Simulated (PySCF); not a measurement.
# Electric field gradients and quadrupole coupling constants

Compound: C6H11ClO.
Numbering: `[CH3:1][C@@H:2]1[CH2:3][CH2:4][C@H:5]([CH2:6][Cl:7])[O:8]1` (hydrogens: H9, H10, H11 on C1; H12 on C2; H13, H14 on C3; H15, H16 on C4; H17 on C5; H18, H19 on C6)

Cartesian coordinates in Å at the GFN2-xTB level; atoms count from 1:
```
atom  x, y, z in Å
C1    -1.734    0.931    0.744
C2    -0.981    0.682   -0.564
C3    -0.895   -0.806   -0.918
C4     0.367   -1.244   -0.175
C5     1.220    0.035   -0.153
C6     1.858    0.313    1.208
Cl7    2.991   -0.986    1.638
O8     0.370    1.118   -0.492
H9    -1.362    0.288    1.537
H10   -2.794    0.734    0.601
H11   -1.607    1.967    1.047
H12   -1.447    1.274   -1.360
H13   -0.761   -0.925   -1.993
H14   -1.781   -1.355   -0.609
H15    0.882   -2.063   -0.672
H16    0.131   -1.558    0.842
H17    2.014   -0.006   -0.911
H18    2.418    1.247    1.177
H19    1.101    0.364    1.991
```

Field gradients from the PBE0/pcSseg-1 density (PySCF, non-relativistic), principal values in atomic units, ordered |Vxx| ≤ |Vyy| ≤ |Vzz|:

```json
{"atom": "Cl7", "Vxx": "-1.8983", "Vyy": "-1.9874", "Vzz": "3.8857"}
{"atom": "O8", "Vxx": "-0.0524", "Vyy": "-1.9417", "Vzz": "1.9941"}
```

Question: Find the asymmetry η = (Vxx − Vyy)/Vzz and the couplings χ = eQV/h (234.96 MHz × Q in barn × V in au), with Q(35Cl) = −0.0817 b, Q(17O) = −0.0256 b.

Answer: 
```tsv
atom	environment	nucleus	η	χzz (MHz)	χxx (MHz)	χyy (MHz)
Cl7	alkyl chlorine	35Cl	0.02	-74.59	36.44	38.15
O8	cyclic ether oxygen	17O	0.95	-11.99	0.32	11.68
```

The gradient is axial or nearly so (η below 0.05) at Cl7. At O8 η is above 0.9: Vyy and Vzz are nearly equal in size and opposite in sign, so a small change could swap them and flip the sign of χzz. The tensor is traceless: Vxx + Vyy + Vzz = 0.

Question: What is Vzz at Cl7 in SI units (1 au = 9.71736 × 10²¹ V/m²)?

Answer: 3.8857 au = 37.759 × 10²¹ V/m².

Question: And the gradient at the other heavy atoms, for which no coupling is worked out here?

Answer: 
```csv
atom,environment,Vzz (au),η
C1,methyl carbon,0.039,0.65
C2,sp3 carbon bound to oxygen,0.377,0.20
C3,ring CH2 carbon,0.068,0.81
C4,ring CH2 carbon,0.083,0.75
C5,sp3 carbon bound to oxygen,0.343,0.37
C6,sp3 C–Cl carbon,0.473,0.16
```

Question: What couplings would deuterons (Q(2H) = 0.00286 b) have in place of the hydrogens, at this geometry?

Answer: 
```tsv
atom	bonded to	bond length (Å)	Vzz (au)	η	χzz (kHz)
H9	C1	1.087	0.3168	0.02	213
H10	C1	1.087	0.3161	0.02	212
H11	C1	1.087	0.3158	0.01	212
H12	C2	1.096	0.2901	0.04	195
H13	C3	1.090	0.3066	0.01	206
H14	C3	1.087	0.3142	0.01	211
H15	C4	1.087	0.3134	0.01	211
H16	C4	1.090	0.3051	0.03	205
H17	C5	1.099	0.2818	0.03	189
H18	C6	1.090	0.3008	0.04	202
H19	C6	1.090	0.3004	0.04	202
```

Geometry: GFN2-xTB, one conformer, isolated molecule. GFN2-xTB bond lengths can be off by several hundredths of an ångström, more for odd bonds, and the gradients follow them. With a basis this small, the couplings can be 20 % off.

Run time: the PBE0/pcSseg-1 NMR shielding run behind this (19 atoms in its input) took 1.8 min of wall time on one thread (processor not recorded).
